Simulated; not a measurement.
Species: Ac+. Configuration: [Rn] 6d1 7s1 (not the ground configuration).

All-electron calculation, scalar-relativistic Kohn-Sham, PBE, spin-polarised, spherical densities, finite nucleus; open shells are filled with parallel spins first (spin-orbit coupling, left out, can overturn this in heavy ions); Fermi nuclear charge, rms radius 5.6697 fm. Program: a radial shooting solver on a logarithmic mesh with Libxc functionals.

Energy parts (Ry):
| part | energy |
|---|---|
| total | -51382.5265 |
| kinetic | 59580.5802 |
| electron-nucleus | -129306.3603 |
| Hartree | 19232.2694 |
| exchange-correlation | -889.0158 |

Orbitals (lengths in bohr, moments of r in powers of bohr):
orbital  occ.  eigenvalue (Ry)       <r^4>
1s up       1        -7864.014   2.334e-07
1s down     1        -7864.013   2.334e-07
2s up       1        -1452.289  0.00003248
2s down     1        -1452.287  0.00003248
2p up       3        -1220.404  0.00002864
2p down     3        -1220.403  0.00002864
3s up       1        -362.4971    0.001149
3s down     1        -362.4964    0.001149
3p up       3        -297.5172    0.001339
3p down     3        -297.5165    0.001339
3d up       5        -238.0600    0.001031
3d down     5        -238.0591    0.001031
4s up       1        -90.38574     0.02373
4s down     1        -90.38455     0.02373
4p up       3        -69.11989     0.03252
4p down     3        -69.11870     0.03252
4d up       5        -46.67725     0.04156
4d down     5        -46.67586     0.04156
4f up       7        -22.53308     0.05184
4f down     7        -22.53157     0.05184
5s up       1        -19.71521      0.4575
5s down     1        -19.71141      0.4575
5p up       3        -13.29858      0.7580
5p down     3        -13.29470      0.7578
5d up       5         -6.31499       1.687
5d down     5         -6.31054       1.683
6s up       1         -3.40757       11.88
6s down     1         -3.38933       11.61
6p up       3         -1.91499       29.00
6p down     3         -1.87786       27.64
7s up       1         -0.66970       446.5
6d up       1         -0.57860       229.2
7s down     0         -0.57846       428.3
6d down     0         -0.50017       208.0

The highest occupied level is 6d up at -7.872 eV. Spin moment in Bohr magnetons: 2. Summed over all electrons, <r^2> = 82.74 bohr^2, which gives a Langevin (diamagnetic) susceptibility term of -65.5 x 10^-6 cm^3/mol. The spin density at the nucleus is 130.5 e/bohr^3 (1s 0.4, 2s -0.1, 3s 0.0, 4s 0.2, 5s -0.1, 6s -9.6, 7s 139.7). The electron density at the nucleus is 5.31e+06 e/bohr^3 (large components only).

Run on one thread of a shared host, so times are rough (Intel(R) Xeon(R) Platinum 8375C CPU @ 2.90GHz): 0.32 s of CPU time, 0.33 s wall, 15 iterations on 2398 mesh points.
